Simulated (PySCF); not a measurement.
Isomers of C2H2ClF. Gas-phase values, no solvent. Strings in code marks are SMILES.

The HOMO from two functionals at the same geometries (PBE0-D4/def2-TZVP), both in PySCF: PBE-D3(BJ)/def2-TZVP and PBE0-D4/def2-TZVP. 

```json
[
 {"species": "`C(Cl)(=C)F`", "PBE0-D4/def2-TZVP (eV)": "-7.66"},
 {"species": "`F/C=C/Cl`", "PBE0-D4/def2-TZVP (eV)": "-7.42"},
 {"species": "`Cl/C=C\\F`", "PBE0-D4/def2-TZVP (eV)": "-7.44"}
]
```

What does PBE-D3(BJ)/def2-TZVP give for each?


- `C(Cl)(=C)F`: -6.42
- `F/C=C/Cl`: -6.16
- `Cl/C=C\F`: -6.19
Over these rows, drawn at random from the members with no instability flagged (it was tested for open shells, ions and some series alone), PBE minus PBE0-D4: mean +1.25 eV, from +1.24 eV to +1.26 eV.
